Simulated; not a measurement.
Consider the ligand exchange at the Si–C bond: `C[Si]C(C)C` + H₂S → `C[Si]S` + `CCC`.

Gas-phase electronic energies from the program, PBE0-D4/def2-TZVP geometries. CBS: MP2 limit from def2 TZ/QZ plus the TZ coupled-cluster correction, frozen cores. This one scheme is used for every species. Functionals use def2-TZVPP. One conformer a species, not always the lowest.

```tsv
level	ΔE (kJ/mol)
LDA (SPW92)	-140.3
PBE-D4	-144.8
BLYP-D4	-141.7
B97M-V	-147.5
PBE0-D4	-144.0
r2SCAN0-D4	-146.6
ωB97M-V	-139.0
CCSD/def2-TZVPP	-135.6
```

What does CCSD(T)/CBS give? (An estimate is asked.)

Computed: -138.1 kJ/mol. The listed levels differ from it by -2.2, -6.7, -3.6, -9.4, -5.9, -8.5, -0.9, 2.5 kJ/mol.

Largest T1 diagnostic among the species: 0.014.

From BLYP to BHLYP (50 % exact exchange), in def2-TZVPP and without D4, ΔE moves by +4.8 kJ/mol. In def2-TZVPP, CCSD(T) changes the Hartree–Fock value by +17.2 kJ/mol (the triples alone add +0.5 kJ/mol) and MP2 changes it by +14.2 kJ/mol.

CCSD(T)/CBS has its own doubt, a few kJ/mol and more with outer-core shells, so smaller differences from it don't rank the levels.

Wall-clock times of runs on species here (3 to 15 atoms): BLYP-D4/def2-TZVPP single point (4 runs), 0.2 to 3 s each; PBE0-D4/def2-TZVP vibrational analysis (4 runs), 2.9 s to 4.3 min each. They ran on 2 to 4 threads of Arm Neoverse V1 (where recorded). Some hosts were shared, and the program was a development build.
